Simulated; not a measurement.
Reactions of `F[SiH](F)O[SiH3]`.

Program: an electronic-structure code. Geometries: PBE0-D4/def2-TZVP. ΔE: electronic, gas phase. CCSD(T)/CBS is the MP2 limit (def2-TZVPP, def2-QZVPP) plus CCSD(T) − MP2 in def2-TZVPP, frozen cores. This one scheme is used for every species, atoms too. No spin–orbit coupling; open shells (•) take unrestricted orbitals. Spin–orbit coupling would lower the free atoms: a little for F. def2 core potentials past Kr. For Ge, In, Se outer-core shells are correlated without core-valence functions, so the limit isn't a true one: a few kJ/mol of doubt a bond, and 10 to 20 or more in all where bonds break to atoms. Scalar relativity is left out up to krypton. One conformer a species, not always the lowest.

Task: Order these by ΔE at CCSD(T)/CBS, lowest first. (Best estimate.)
A. `F[SiH](F)O[SiH3]` + `[SH][GeH3]` → `F[SiH](F)[S][GeH3]` + `O[SiH3]`
B. `F[SiH](F)O[SiH3]` + `C=[CH][InH][F]` → `C=C[SiH](F)O[SiH3]` + `[F][InH][F]`
C. `F[SiH](F)O[SiH3]` + F• → `F[SiH](F)O[SiH2]`• + H–F
D. `F[SiH](F)O[SiH3]` + `OB[SiH3]` → `[SiH3]BO[SiH3]` + `O[SiH](F)F`
E. `F[SiH](F)O[SiH3]` + `O[SiH](F)[SeH]` → `F[SiH]([SeH])O[SiH3]` + `O[SiH](F)F`

Result: C (-43.2 kcal/mol), E (+0.6 kcal/mol), D (+5.3 kcal/mol), A (+16.7 kcal/mol), B (+21.1 kcal/mol).

Largest T1 diagnostic: 0.017, for `[F][InH][F]`.

Wall-clock times of runs on species here: PBE0-D4/def2-TZVP vibrational analysis (13 runs), 1.2 s to 4.8 min each. They ran on 2 to 4 threads of various Arm Neoverse and Intel Xeon processors (where recorded), plus one NVIDIA H100 GPU for one of the runs. Some shared hosts and GPUs; development build.
